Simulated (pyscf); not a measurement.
# 1,1-elimination: F–GeH₂–GeH₃ → GeH₂ [singlet] + F–GeH₃

Gas phase, singlet surface, charge 0. Bonds broken: Ge1–Ge2, Ge1–F3. Bonds formed: Ge2–F3. PySCF, gas phase, ωB97X-D3(BJ)/def2-SVP geometries. Correlated levels are frozen-core, on RHF or UHF. ΔMP2 is the change of the MP2 total energy from the triple- to the quadruple-zeta basis.

Transition state (Å):

```xyz
8

Ge     1.0532     0.7380     0.8340
Ge    -0.8805    -0.9985     0.2907
F     -0.9403     0.8505     0.9790
H     -0.5153    -1.1300    -1.1902
H      1.3224     2.0373     0.0123
H      1.4380     1.2249     2.2659
H     -2.4165    -0.9792     0.4270
H     -0.3292    -2.0970     1.2054
```

One imaginary mode, 238i cm⁻¹; descent along it reached the two sides named, in the forms told below.

| bond | change | reactant side (Å) | saddle | product side |
|---|---|---|---|---|
| Ge1–Ge2 | breaks | 2.402 | 2.7 | 3.3 |
| Ge1–F3 | breaks | 1.754 | 2.002 | 2.214 |
| Ge2–F3 | forms | 3.3 | 1.974 | 1.800 |

Electronic energies relative to the reactant's lowest minimum found (kcal/mol):

```json
[
 {"level": "ωB97X-D3(BJ)/def2-TZVP", "barrier": "46.0", "reaction energy": "+52.3", "reverse barrier": "-6.3"},
 {"level": "PBE/def2-TZVP", "barrier": "39.1", "reaction energy": "+46.7", "reverse barrier": "-7.6"},
 {"level": "r²SCAN/def2-TZVP", "barrier": "42.4", "reaction energy": "+50.6", "reverse barrier": "-8.2"},
 {"level": "B3LYP-D3(BJ)/def2-TZVP", "barrier": "41.6", "reaction energy": "+44.3", "reverse barrier": "-2.6"},
 {"level": "PBE0-D3(BJ)/def2-TZVP", "barrier": "43.5", "reaction energy": "+49.9", "reverse barrier": "-6.4"},
 {"level": "M06-2X/def2-TZVP", "barrier": "42.2", "reaction energy": "+44.1", "reverse barrier": "-1.9"},
 {"level": "ωB97M-D3(BJ)/def2-TZVP", "barrier": "42.3", "reaction energy": "+43.5", "reverse barrier": "-1.2"},
 {"level": "HF/def2-TZVP", "barrier": "51.2", "reaction energy": "+38.8", "reverse barrier": "12.4"},
 {"level": "MP2/def2-QZVPP", "barrier": "47.0", "reaction energy": "+50.8", "reverse barrier": "-3.8"},
 {"level": "CCSD/def2-TZVPP", "barrier": "47.4", "reaction energy": "+46.5", "reverse barrier": "0.9"},
 {"level": "CCSD(T)/def2-TZVPP", "barrier": "45.8", "reaction energy": "+47.7", "reverse barrier": "-1.9"},
 {"level": "CCSD(T)/def2-TZVPP + ΔMP2(QZVPP)", "barrier": "45.7", "reaction energy": "+47.5", "reverse barrier": "-1.8"}
]
```

With CCSD(T)/def2-TZVPP + ΔMP2(QZVPP) energies and thermal terms (ideal gas, 1 atm, RRHO with modes under 100 cm⁻¹ raised to 100, one conformer, R ln 2 for chiral ones without a mode under 150 cm⁻¹), in kcal/mol:

```
T (K)   ΔH‡   ΔG‡     ΔH     ΔG
-----  ----  ----  -----  -----
298    44.4  44.9  +45.0  +35.2
600    44.0  45.6  +44.2  +25.6
900    43.5  46.5  +43.2  +16.5
1200   42.9  47.6  +42.1   +7.8
```

On the product side the descent ends in an adduct with a F–Ge contact, 11.6 kcal/mol under the separated species and 5.2 kcal/mol under the saddle at ωB97X-D3(BJ)/def2-TZVP. At ωB97X-D3(BJ)/def2-TZVP, PBE, r²SCAN, B3LYP-D3(BJ), PBE0-D3(BJ), M06-2X, ωB97M-D3(BJ)/def2-TZVP, MP2, CCSD(T), CCSD(T) the saddle lies under the separated products, which points to a path from their complex (located at ωB97X-D3(BJ) alone), and parting the products costs more than the saddle. What is counted as broken (F–Ge) persists as a longer contact in the product adduct; parting that adduct is a step of its own. This saddle moves F between the Ge atoms; a second saddle, which moves H from GeH₃ to the fluorinated Ge instead, leads to the same products. Neither need be the lowest between these sides. The CCSD(T) − MP2 part came from the unnamed code, without density fitting, on the same reference. The frozen core leaves the outer d or s,p core shells of the metals and heavy elements correlated in the MP2 and CC values, and def2-TZVPP describes them poorly, which can shift differences by a few kcal/mol. Elements up to Kr have no core potential and no relativistic terms here.
